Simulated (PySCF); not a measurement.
Precursor series Zn OCH3-N(CH3)2. Gas-phase values, no solvent. One relaxed conformer stands for each flexible species; it need not be the lowest.

The charge on the central atom (meta-Löwdin) from two functionals at the same geometries (r2SCAN-D4/def2-SVP), both in PySCF: PBE-D3(BJ)/def2-TZVP and B3LYP-D3(BJ)/def2-TZVP. B3LYP has the VWN-RPA correlation part, as in Gaussian. 

| species | PBE-D3(BJ)/def2-TZVP (e) | B3LYP-D3(BJ)/def2-TZVP (e) |
|---|---|---|
| 0 of 2 OCH3 replaced by N(CH3)2 ([Zn(OCH3)2]) | 1.24 | 1.30 |
| 1 of 2 OCH3 replaced by N(CH3)2 ([Zn(OCH3)(N(CH3)2)]) | 1.15 | 1.20 |
| 2 of 2 OCH3 replaced by N(CH3)2 ([Zn(N(CH3)2)2]) | 1.08 | 1.13 |

Over these rows, drawn at random from the members with no instability flagged (it was tested for open shells, ions and some series alone), PBE minus B3LYP-D3(BJ): mean -0.05 e, from -0.05 e to -0.04 e.
